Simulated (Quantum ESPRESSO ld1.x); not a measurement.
Results of a calculation; reference values are marked as such.
All-electron atom: Lr+ in [Xe] 4f14 5d10 5f14 6p6 7s2 6d2 (not the ground configuration). Level of theory: Dirac Kohn-Sham, relativistic LDA (MacDonald-Vosko exchange, VWN5 correlation), spin-unpolarised, spherical densities, point nucleus; open shells fill j = l - 1/2 first (ld1.x of Quantum ESPRESSO 7.5).

Spin-orbit splittings of the eigenvalues, e(l+1/2) - e(l-1/2), with zeta = 2 splitting/(2l+1) and mean radii in bohr:

shell  occ.  splitting (eV)  zeta (eV)  <r> j=l-1/2  <r> j=l+1/2
2p        6            6723       4482      0.03755      0.04935
3p        6            1597       1065       0.1154       0.1365
3d       10           300.8      120.3       0.1168       0.1228
4p        6           440.0      293.4       0.2629       0.3027
4d       10           76.97      30.79       0.2953       0.3064
4f       14           21.86      6.244       0.2875       0.2928
5p        6           117.7      78.47       0.5510       0.6340
5d       10           17.31      6.924       0.6867       0.7143
5f       14           2.781     0.7946       0.9450       0.9730
6p        6           19.72      13.15        1.277        1.533
6d        2           1.255     0.5020        2.246        2.397
7p        0           1.921      1.281        3.641        4.331

Time and hardware: the calculation behind this took 1.4 s (wall time) on one thread (processor not recorded).
